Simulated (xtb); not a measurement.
xtb input (GFN2-xTB):

```bash
xtb mol.xyz --gfn 2 --ohess tight --chrg 1 --uhf 0
```
mol.xyz:
```
6

C      1.40553062     0.11406266     0.52657352
C      0.24590990     0.01221099     0.08094494
C     -1.03200043    -0.12785238    -0.38157745
H      2.43263125     0.24101367     0.82095737
H     -1.48681420     0.71324490    -0.85540002
H     -1.55461060    -1.00159820    -0.21133026
```

Output:

```
-----------------------------------------------------------
     |                   =====================                   |
     |                           x T B                           |
     |                   =====================                   |
     |                         S. Grimme                         |
     |          Mulliken Center for Theoretical Chemistry        |
     |                    University of Bonn                     |
      -----------------------------------------------------------

   xtb is free software: you can redistribute it and/or modify it under
   the terms of the GNU Lesser General Public License as published by
   the Free Software Foundation, either version 3 of the License, or
   (at your option) any later version.

   xtb is distributed in the hope that it will be useful,
   but WITHOUT ANY WARRANTY; without even the implied warranty of
   MERCHANTABILITY or FITNESS FOR A PARTICULAR PURPOSE.  See the
   GNU Lesser General Public License for more details.

   Cite this work as:
   * C. Bannwarth, E. Caldeweyher, S. Ehlert, A. Hansen, P. Pracht,
     J. Seibert, S. Spicher, S. Grimme, WIREs Comput. Mol. Sci., 2020, 11,
     e01493. DOI: 10.1002/wcms.1493

   for GFN2-xTB:
   * C. Bannwarth, S. Ehlert and S. Grimme., J. Chem. Theory Comput., 2019,
     15, 1652-1671. DOI: 10.1021/acs.jctc.8b01176
   for GFN1-xTB:
   * S. Grimme, C. Bannwarth, P. Shushkov, J. Chem. Theory Comput., 2017,
     13, 1989-2009. DOI: 10.1021/acs.jctc.7b00118
   for GFN0-xTB:
   * P. Pracht, E. Caldeweyher, S. Ehlert, S. Grimme, ChemRxiv, 2019, preprint.
     DOI: 10.26434/chemrxiv.8326202.v1
   for GFN-FF:
   * S. Spicher and S. Grimme, Angew. Chem. Int. Ed., 2020, 59, 15665-15673.
     DOI: 10.1002/anie.202004239

   for ALPB and GBSA implicit solvation:
   * S. Ehlert, M. Stahn, S. Spicher, S. Grimme, J. Chem. Theory Comput.,
     2021, 17, 4250-4261. DOI: 10.1021/acs.jctc.1c00471

   for ddCOSMO and CPCM-X implicit solvation:
   * M. Stahn, S. Ehlert, S. Grimme, J. Phys. Chem. A,
     2023, XX, XXXX-XXXX. DOI: 10.1021/acs.jpca.3c04382

   for DFT-D4:
   * E. Caldeweyher, C. Bannwarth and S. Grimme, J. Chem. Phys., 2017,
     147, 034112. DOI: 10.1063/1.4993215
   * E. Caldeweyher, S. Ehlert, A. Hansen, H. Neugebauer, S. Spicher,
     C. Bannwarth and S. Grimme, J. Chem. Phys., 2019, 150, 154122.
     DOI: 10.1063/1.5090222
   * E. Caldeweyher, J.-M. Mewes, S. Ehlert and S. Grimme, Phys. Chem. Chem. Phys.
     2020, 22, 8499-8512. DOI: 10.1039/D0CP00502A

   for sTDA-xTB:
   * S. Grimme and C. Bannwarth, J. Chem. Phys., 2016, 145, 054103.
     DOI: 10.1063/1.4959605

   in the mass-spec context:
   * V. Asgeirsson, C. Bauer and S. Grimme, Chem. Sci., 2017, 8, 4879.
[...]
   full:        8.887       1.482      -4.862       5.180       0.153      -4.025

           -------------------------------------------------
          |                Geometry Summary                 |
           -------------------------------------------------

      molecular mass/u    :       39.0560300
   center of mass at/Å    :        0.1864708       0.0071719       0.0596707
  moments of inertia/u·Å² :        0.1763674E+01   0.5198776E+02   0.5375117E+02
rotational constants/cm⁻¹ :        0.9558246E+01   0.3242616E+00   0.3136235E+00

 * 4 selected distances

     #   Z          #   Z                                           value/Å
     1   6 C        2   6 C                                       1.2307702
     2   6 C        3   6 C                                       1.3357857 (max)
     3   6 C        5   1 H                                       1.0900484
     3   6 C        6   1 H                                       1.0899605 (min)

 * 2 distinct bonds (by element types)

   Z      Z             #   av. dist./Å        max./Å        min./Å
   1 H    6 C           2     1.0900044     1.0900484     1.0899605
   6 C    6 C           2     1.2832780     1.3357857     1.2307702

           -------------------------------------------------
          |               Frequency Printout                |
           -------------------------------------------------
 projected vibrational frequencies (cm⁻¹)
eigval :       -0.00    -0.00     0.00     0.00     0.00     0.00
eigval :      319.68   321.83   623.01   707.29   902.08   926.61
eigval :     1147.96  1306.24  2099.19  2968.18  2987.95  3205.03
 reduced masses (amu)
   1: 10.44   2: 10.34   3:  9.23   4: 10.25   5: 10.35   6:  2.39   7:  9.22   8:  9.55
   9:  2.43  10:  4.35  11:  4.65  12:  3.93  13:  5.53  14:  7.20  15: 11.16  16:  1.54
  17:  2.15  18:  2.48
 IR intensities (km·mol⁻¹)
   1: 11.37   2:  8.03   3: 17.40   4: 23.32   5: 14.99   6:  1.73   7: 32.90   8:  6.02
   9: 97.58  10: 13.05  11:  2.12  12: 24.70  13: 29.10  14: 29.62  15:154.50  16:123.28
  17:102.06  18:235.76
 Raman intensities (Ä⁴*amu⁻¹)
   1:  0.00   2:  0.00   3:  0.00   4:  0.00   5:  0.00   6:  0.00   7:  0.00   8:  0.00
   9:  0.00  10:  0.00  11:  0.00  12:  0.00  13:  0.00  14:  0.00  15:  0.00  16:  0.00
  17:  0.00  18:  0.00
 output can be read by thermo (or use thermo option).
 writing <g98.out> molden fake output.
 recommended (thermochemical) frequency scaling factor: 1.0
           -------------------------------------------------
          |             Thermodynamic Functions             |
           -------------------------------------------------

c2v symmetry found (for desy threshold:  0.10E+00) used in thermo
Note: The following floating-point exceptions are signalling: IEEE_UNDERFLOW_FLAG IEEE_DENORMAL
normal termination of xtb

          ...................................................
          :                      SETUP                      :
          :.................................................:
          :  # frequencies                          12      :
          :  # imaginary freq.                       0      :
          :  linear?                             false      :
          :  only rotor calc.                    false      :
          :  symmetry                              c2v      :
          :  rotational number                       2      :
          :  scaling factor                  1.0000000      :
          :  rotor cutoff                   50.0000000 cm⁻¹ :
          :  imag. cutoff                  -20.0000000 cm⁻¹ :
          :.................................................:

    mode    ω/cm⁻¹     T·S(HO)/kcal·mol⁻¹    T·S(FR)/kcal·mol⁻¹   T·S(vib)
   ------------------------------------------------------------------------
   ------------------------------------------------------------------------

   temp. (K)  partition function   enthalpy   heat capacity  entropy
                                   cal/mol     cal/K/mol   cal/K/mol   J/K/mol
 298.15  VIB   1.81                  741.419      6.423      3.665
         ROT  0.268E+04              888.752      2.981     18.669
         INT  0.485E+04             1630.171      9.404     22.334
         TR   0.236E+27             1481.254      4.968     36.899
         TOT                        3111.4250    14.3719    59.2326   247.8291

       T/K    H(0)-H(T)+PV         H(T)/Eh          T*S/Eh         G(T)/Eh
   ------------------------------------------------------------------------
    298.15    0.495837E-02    0.448606E-01    0.281433E-01    0.167173E-01
   ------------------------------------------------------------------------

         :::::::::::::::::::::::::::::::::::::::::::::::::::::
         ::                  THERMODYNAMIC                  ::
         :::::::::::::::::::::::::::::::::::::::::::::::::::::
         :: total free energy          -7.300753750972 Eh   ::
         ::.................................................::
         :: total energy               -7.317471048776 Eh   ::
         :: zero point energy           0.039902240122 Eh   ::
         :: G(RRHO) w/o ZPVE           -0.023184942317 Eh   ::
         :: G(RRHO) contrib.            0.016717297805 Eh   ::
         :::::::::::::::::::::::::::::::::::::::::::::::::::::

optimized geometry written to: xtbopt.xyz

           -------------------------------------------------
          | TOTAL ENERGY               -7.317471048776 Eh   |
          | TOTAL ENTHALPY             -7.272610437247 Eh   |
          | TOTAL FREE ENERGY          -7.300753750972 Eh   |
          | GRADIENT NORM               0.000424335686 Eh/α |
          | HOMO-LUMO GAP               1.553868119330 eV   |
           -------------------------------------------------

------------------------------------------------------------------------
------------------------------------------------------------------------
 total:
 SCF:
 ANC optimizer:
 analytical hessian:
```
